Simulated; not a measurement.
`C#CCCCCCCC` + `BO` → `BOCCC` + `C#CCCCC`  (substitution at a C–C bond)

Computed with an electronic-structure code on PBE0-D4/def2-TZVP structures; ΔE is electronic, products minus reactants. CCSD(T)/CBS adds triple-zeta CCSD(T) − MP2 to the extrapolated MP2 energy (def2 sets, frozen cores). This one scheme is used for every species. DFT in def2-TZVPP. B3LYP here is the variant with VWN-RPA as its local correlation; programs differ in this. One conformer a species, not always the lowest.

```json
{"level": "B2PLYP", "ΔE (kJ/mol)": "25.1"}
{"level": "B3LYP", "ΔE (kJ/mol)": "18.1"}
{"level": "CCSD/def2-TZVPP", "ΔE (kJ/mol)": "32.7"}
{"level": "MP2/def2-QZVPP", "ΔE (kJ/mol)": "39.7"}
```

(1) What does CCSD(T)/CBS give? (Best estimate.)

Largest T1 diagnostic among the species: 0.014.

## Answers

(1) The calculation gave: +34.5 kJ/mol. The listed levels differ from it by -9.4, -16.4, -1.8, 5.2 kJ/mol.

From PBE to PBE0 (25 % exact exchange), in def2-TZVPP and without D4, ΔE moves by +3.6 kJ/mol. The D4 term adds +7.0 kJ/mol with B3LYP and +4.4 kJ/mol with PBE0; it sums over pairs of atoms, weighted by their polarisabilities, and B3LYP, whose exchange is more repulsive, gets the larger term. In def2-TZVPP, CCSD(T) changes the Hartree–Fock value by +15.8 kJ/mol (the triples alone add +1.1 kJ/mol) and MP2 changes it by +21.4 kJ/mol.

CCSD(T)/CBS has its own doubt, a few kJ/mol and more with outer-core shells, so smaller differences from it don't rank the levels.

Wall times of runs on species here (5 to 25 atoms): PBE0-D4/def2-TZVPP single point (4 runs), 0.65 to 7.5 s each on 2 to 4 threads, plus one NVIDIA H100 GPU for 2 of the runs; PBE0-D4/def2-TZVP vibrational analysis (2 runs), 13 s to 1.8 min each on 2 threads, plus one NVIDIA H100 GPU for one of the runs. They ran on AMD EPYC 7R13 or Arm Neoverse V2 (where recorded). Some hosts and some GPUs were shared with other jobs. The program was a development build.
